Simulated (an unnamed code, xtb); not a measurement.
Relative energy of two isomers of C5H8NS+

Structure X: `Cc1csc[n+]1C`, a singlet. Structure Y: `Cc1c[n+](C)cs1`, a singlet. Both are isolated ions in the gas phase, relaxed with r2SCAN-D4/def2-SVP.

X (Å):

```xyz
15

C    -1.4809   -0.4515   -1.2627
C    -0.0277   -0.1915   -1.4331
C     0.5854    0.5958   -2.3729
C     2.1778   -0.4421   -0.8652
C     0.5470   -1.6649    0.5177
N     0.9161   -0.7711   -0.5849
S     2.2956    0.5996   -2.1866
H    -2.0483    0.0951   -2.0258
H    -1.8354   -0.1220   -0.2729
H    -1.7129   -1.5235   -1.3681
H     0.1067    1.1722   -3.1649
H     3.0319   -0.8124   -0.2955
H     0.0208   -2.5420    0.1171
H    -0.1074   -1.1297    1.2192
H     1.4558   -1.9876    1.0372
```

Y (Å):

```
atom    x (Å)    y (Å)    z (Å)
   C  -2.0111   0.7639  -1.0964
   C  -0.8545  -0.0800  -0.6946
   C   0.2956  -0.3507  -1.3863
   C   2.4570  -1.5983  -1.2679
   C   0.7195  -1.5598   0.4879
   N   1.1654  -1.1823  -0.7065
   S  -0.8017  -0.9088   0.8408
   H  -1.8337   1.1862  -2.0945
   H  -2.1630   1.5958  -0.3910
   H  -2.9420   0.1766  -1.1298
   H   0.5673   0.0162  -2.3769
   H   2.9666  -2.2520  -0.5516
   H   3.0708  -0.7075  -1.4587
   H   2.2836  -2.1413  -2.2070
   H   1.2808  -2.2154   1.1563
```

Quicker runs give these differences E(Y) − E(X): GFN2-xTB +0.025 eV; HF/STO-3G +0.020 eV (at GFN2-xTB geometries); r2SCAN-D4/def2-SVP//GFN2-xTB +0.023 eV.

Question: Estimate E(Y) − E(X) at the level CCSD(T)/def2-SVP + ΔMP2/def2-TZVPP.

Answer: Not settled: CCSD(T)/def2-SVP + ΔMP2/def2-TZVPP gives E(Y) − E(X) = +0.053 eV, but this leans on the basis-set step: CCSD(T) alone gives +0.020 eV.

Level by level:

| level | geometry | E(Y) − E(X) (eV) | departure from the last row (eV) | job, with rough time for the two |
| --- | --- | --- | --- | --- |
| GFN2-xTB | GFN2-xTB | +0.025 | −0.028 | optimisation |
| HF/STO-3G | GFN2-xTB | +0.020 | −0.033 | single point, 0.46 s |
| r2SCAN-D4/def2-SVP//GFN2-xTB | GFN2-xTB | +0.023 | −0.030 | single point, 4.4 s |
| r2SCAN-D4/def2-SVP | r2SCAN-D4/def2-SVP | +0.023 | −0.030 | optimisation, 42 s |
| HF/def2-SVP | r2SCAN-D4/def2-SVP | −0.013 | −0.066 | part of the CCSD(T) run |
| MP2/def2-SVP | r2SCAN-D4/def2-SVP | +0.021 | −0.032 | part of the CCSD(T) run |
| CCSD(T)/def2-SVP | r2SCAN-D4/def2-SVP | +0.020 | −0.033 | single point |
| CCSD(T)/def2-SVP + ΔMP2/def2-TZVPP | r2SCAN-D4/def2-SVP | +0.053 |  | single point, 77 s |

As drawn, both hold the same kinds of bond in the same numbers.

HF/STO-3G, HF/def2-SVP, MP2/def2-SVP, CCSD(T)/def2-SVP find them nearly level. The largest departure from CCSD(T)/def2-SVP + ΔMP2/def2-TZVPP is that of HF/def2-SVP, 0.066 eV. The last row adds to CCSD(T) the change of the MP2 difference between the two basis sets, here +0.033 eV.

With thermal terms from frequencies at re-optimised GFN2-xTB minima (ideal gas, soft modes damped towards free rotors, one conformer each, 298.15 K, 1 atm): the zero-point term adds −0.011 eV; ΔH is +0.051 and ΔG +0.018 eV.

The correlated steps freeze 11 core orbitals. Programs: unnamed code, xtb 6.7.1; the last row on 4 threads of Arm Neoverse V1 on a shared host.

Wall time of the runs with 15 atoms in the input: unnamed code (10 runs), 0.22 to 28 s each. They ran on 4 threads of Arm Neoverse V1. The times give a sense of scale. The machines were shared with other jobs. The unnamed code was a development build.
